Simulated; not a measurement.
The gradient vanishes at this geometry of SH3 (point group Cs).

```xyz
4

S     -0.3496    -0.0928     0.0000
H     -0.3226     0.2380     1.4722
H     -0.3226     0.2380    -1.4722
H      0.9947     0.0050     0.0000
```
Charge 0, spin multiplicity 2.

A frequency calculation with PBE-D3(BJ)/def2-TZVP, unrestricted as run follows. What does it show?

Minimum. Harmonic wavenumbers (cm⁻¹): 594, 847, 938, 1244, 1768, 2647. The finite-difference Hessian keeps the D3 coordination weights fixed. At this point <S²> = 0.76.
